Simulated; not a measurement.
Cartesian coordinates in Å:
```
C -0.443 1.393 0.629
C 0.050 0.279 0.092
C 1.488 0.145 -0.313
Si -1.074 -1.175 -0.173
F -2.549 -0.803 0.327
H -1.485 1.479 0.918
H 0.183 2.267 0.800
H 1.977 -0.675 0.223
H 1.581 -0.079 -1.380
H 2.045 1.063 -0.109
H -1.158 -1.536 -1.612
H -0.615 -2.359 0.600
```

Charge 0, multiplicity 1.

Question: List the r2SCAN/def2-TZVPP orbital energies in eV. (An estimate is asked.)

Answer: Computed: Occupied: -1791.75, -665.97, -273.31, -273.26, -273.22, -142.11, -97.03, -96.94, -96.93, -31.08, -20.87, -18.11, -14.88, -13.29, -12.01, -11.48, -11.09, -10.71, -10.67, -10.29, -9.38, -8.49, -7.71, -6.85. Lowest empty: -1.16, -0.18, 1.00, 1.77, 2.21, 2.49, 2.76, 3.44.
